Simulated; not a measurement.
Gas-phase electronic energies from the program, PBE0-D4/def2-TZVP geometries. CCSD(T)/CBS adds triple-zeta CCSD(T) − MP2 to the extrapolated MP2 energy (def2 sets, frozen cores). DFT in def2-TZVPP. B3LYP here is the variant with VWN-RPA as its local correlation; programs differ in this. Each species was taken in one conformer, which may not be the lowest.

Reaction (isomerisation): `O[SiH]1C[SiH2]O1` → `[SiH3]C1O[SiH2]O1`

```
             level  ΔE (kJ/mol)  difference from CCSD(T)/CBS
         r2SCAN-D4        316.8                         -1.5
          B3LYP-D4        303.6                        -14.7
           ωB97X-V        302.1                        -16.2
              PBE0        309.7                         -8.6
    MP2/def2-TZVPP        325.7                          7.4
   CCSD/def2-TZVPP        310.5                         -7.8
SCS-MP2/def2-QZVPP        317.6                         -0.7
      HF/CBS(def2)        303.2                        -15.1
     MP2/CBS(def2)        334.3                         16.0
    CCSD/CBS(def2)        319.1                          0.8
       CCSD(T)/CBS        318.3                            0
```

Largest T1 diagnostic among the species: 0.013.

In def2-TZVPP, CCSD(T) changes the Hartree–Fock value by +8.2 kJ/mol (the triples alone add −0.8 kJ/mol) and MP2 changes it by +24.2 kJ/mol. From PBE to PBE0 (25 % exact exchange), in def2-TZVPP and without D4, ΔE moves by +10.0 kJ/mol.

CCSD(T)/CBS has its own doubt, a few kJ/mol and more with outer-core shells, so smaller differences from it don't rank the levels.

Wall-clock times of runs on species here (11 atoms): PBE0-D4/def2-TZVPP single point (2 runs), 2.5 s each; B3LYP-D4/def2-TZVPP single point (2 runs), 4 to 4.1 s each; r2SCAN-D4/def2-TZVPP single point (2 runs), 3.9 to 4.4 s each; MP2/def2-QZVPP single point (2 runs), 18 to 19 s each; PBE0-D4/def2-TZVP relaxation (2 runs), 22 to 23 s each; CCSD(T)/def2-TZVPP single point (2 runs), 2 to 2.1 min each. They ran on 4 threads of Arm Neoverse V2. The hosts were shared with other jobs. The program was a development build.
